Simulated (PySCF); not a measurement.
Atomic charges by several schemes

Compound: C₄H₁₇NSi₃.
Structure used (GFN2-xTB), in Å, numbered top down from 1:
```xyz
25
C4H17NSi3 angstrom
C      4.1470    0.4813    0.1434
C      2.7757    0.2532   -0.4774
Si     1.5001   -0.4475    0.7523
Si    -0.5409   -0.6672   -0.3358
C     -1.7982   -1.3348    0.9504
C     -3.1936   -1.5378    0.3755
Si    -1.4130    1.2037   -1.4002
N     -1.8652    2.2813   -0.1263
H      4.0815    1.1998    0.9573
H      4.5438   -0.4483    0.5459
H      4.8554    0.8629   -0.5913
H      2.8773   -0.4286   -1.3240
H      2.4084    1.1956   -0.8885
H      1.4613    0.4694    1.9048
H      2.0758   -1.6917    1.2956
H     -0.4563   -1.7506   -1.3465
H     -1.4388   -2.2829    1.3547
H     -1.8572   -0.6469    1.7968
H     -3.6023   -0.5959    0.0132
H     -3.1625   -2.2344   -0.4595
H     -3.8767   -1.9371    1.1247
H     -0.4254    1.9799   -2.1594
H     -2.5137    0.9398   -2.3534
H     -2.4543    1.9387    0.6152
H     -2.1392    3.2223   -0.3584
```

Density: PBE0/pcSseg-1 (PySCF); schemes: Mulliken, IAO, Hirshfeld and ESP-fitted. Geometry: GFN2-xTB, one conformer, isolated molecule.

Task: Atoms with like bonding are taken together and averaged. Which atoms carry the highest charge in the Mulliken, IAO, Hirshfeld and ESP-fitted schemes?

Result: All schemes agree: Mulliken Si7 (+0.507); IAO Si7 (+0.616); Hirshfeld Si7 (+0.274); ESP-fitted Si7 (+0.547).

Task: At which atom do the 4 schemes differ most?

Result: At C5: from -0.566 (Mulliken) to +0.170 e (ESP-fitted), 0.736 e apart.

Task: Which atoms carry the lowest charge in the Mulliken, IAO, Hirshfeld and ESP-fitted schemes?

Result: All schemes agree: Mulliken N8 (-0.636); IAO N8 (-0.840); Hirshfeld N8 (-0.322); ESP-fitted N8 (-0.984).

Task: Tabulate the Mulliken, IAO, Hirshfeld and ESP-fitted charges.

Result: In e; atoms taken as equivalent share a row and are averaged (×n: the atom named and its like, n in all):

```json
{"atom": "C1", "environment": "methyl carbon", "Mulliken": "-0.274", "IAO": "-0.408", "Hirshfeld": "-0.117", "ESP-fitted": "-0.312"}
{"atom": "C2", "environment": "sp3 carbon bound to silicon", "Mulliken": "-0.582", "IAO": "-0.517", "Hirshfeld": "-0.156", "ESP-fitted": "+0.123"}
{"atom": "Si3", "environment": "SiH2 silicon", "Mulliken": "+0.413", "IAO": "+0.461", "Hirshfeld": "+0.243", "ESP-fitted": "+0.230"}
{"atom": "Si4", "environment": "SiH silicon", "Mulliken": "+0.066", "IAO": "+0.280", "Hirshfeld": "+0.177", "ESP-fitted": "-0.146"}
{"atom": "C5", "environment": "sp3 carbon bound to silicon", "Mulliken": "-0.566", "IAO": "-0.501", "Hirshfeld": "-0.154", "ESP-fitted": "+0.170"}
{"atom": "C6", "environment": "methyl carbon", "Mulliken": "-0.282", "IAO": "-0.407", "Hirshfeld": "-0.118", "ESP-fitted": "-0.321"}
{"atom": "Si7", "environment": "SiH2 silicon", "Mulliken": "+0.507", "IAO": "+0.616", "Hirshfeld": "+0.274", "ESP-fitted": "+0.547"}
{"atom": "N8", "environment": "silicon-bound nitrogen", "Mulliken": "-0.636", "IAO": "-0.840", "Hirshfeld": "-0.322", "ESP-fitted": "-0.984"}
{"atom": "H9/H10/H11", "environment": "methyl hydrogen", "Mulliken": "+0.115", "IAO": "+0.138", "Hirshfeld": "+0.038", "ESP-fitted": "+0.074"}
{"atom": "H12", "environment": "methylene hydrogen", "Mulliken": "+0.140", "IAO": "+0.141", "Hirshfeld": "+0.035", "ESP-fitted": "-0.013"}
{"atom": "H13", "environment": "methylene hydrogen", "Mulliken": "+0.148", "IAO": "+0.143", "Hirshfeld": "+0.036", "ESP-fitted": "-0.005"}
{"atom": "H14", "environment": "Si–H hydrogen", "Mulliken": "-0.061", "IAO": "-0.110", "Hirshfeld": "-0.081", "ESP-fitted": "-0.099"}
{"atom": "H15", "environment": "Si–H hydrogen", "Mulliken": "-0.061", "IAO": "-0.108", "Hirshfeld": "-0.080", "ESP-fitted": "-0.093"}
{"atom": "H16", "environment": "Si–H hydrogen", "Mulliken": "-0.017", "IAO": "-0.101", "Hirshfeld": "-0.086", "ESP-fitted": "-0.050"}
{"atom": "H17", "environment": "methylene hydrogen", "Mulliken": "+0.149", "IAO": "+0.147", "Hirshfeld": "+0.039", "ESP-fitted": "+0.002"}
{"atom": "H18", "environment": "methylene hydrogen", "Mulliken": "+0.140", "IAO": "+0.137", "Hirshfeld": "+0.033", "ESP-fitted": "-0.006"}
{"atom": "H19/H20/H21", "environment": "methyl hydrogen", "Mulliken": "+0.121", "IAO": "+0.137", "Hirshfeld": "+0.038", "ESP-fitted": "+0.079"}
{"atom": "H22", "environment": "Si–H hydrogen", "Mulliken": "-0.086", "IAO": "-0.122", "Hirshfeld": "-0.085", "ESP-fitted": "-0.107"}
{"atom": "H23", "environment": "Si–H hydrogen", "Mulliken": "-0.094", "IAO": "-0.149", "Hirshfeld": "-0.095", "ESP-fitted": "-0.150"}
{"atom": "H24/H25", "environment": "N–H hydrogen", "Mulliken": "+0.194", "IAO": "+0.257", "Hirshfeld": "+0.113", "ESP-fitted": "+0.377"}
```

Mean size of the charges over all atoms: IAO 0.261 e, Mulliken 0.213 e, ESP-fitted 0.183 e, Hirshfeld 0.103 e. Each set sums to the total charge, 0, to within 0.001 e. The ESP scheme fits charges at the nuclei, held to the total charge, to the electrostatic potential on points at 1.4 to 2.0 times the van der Waals radii.

Task: Sum the charges by element, for elements with more than one atom.

Result: 
```tsv
element	atoms	Mulliken	IAO	Hirshfeld	ESP-fitted
C	4	-1.704	-1.833	-0.545	-0.340
Si	3	+0.986	+1.357	+0.694	+0.631
H	17	+1.354	+1.317	+0.172	+0.693
```

Task: How closely do the schemes follow one another over all atoms?

Result: Correlation coefficient and root-mean-square difference: Mulliken with IAO 0.97, 0.083 e; IAO with Hirshfeld 0.97, 0.201 e; Mulliken with Hirshfeld 0.91, 0.167 e; Hirshfeld with ESP-fitted 0.74, 0.204 e; IAO with ESP-fitted 0.73, 0.226 e; Mulliken with ESP-fitted 0.63, 0.238 e.

These values come from a run that also computed NMR shieldings. Time: 95 s wall; peak memory 1.1 GiB. Hardware: one thread, Arm Neoverse N1 (aarch64), no GPU (shared host).
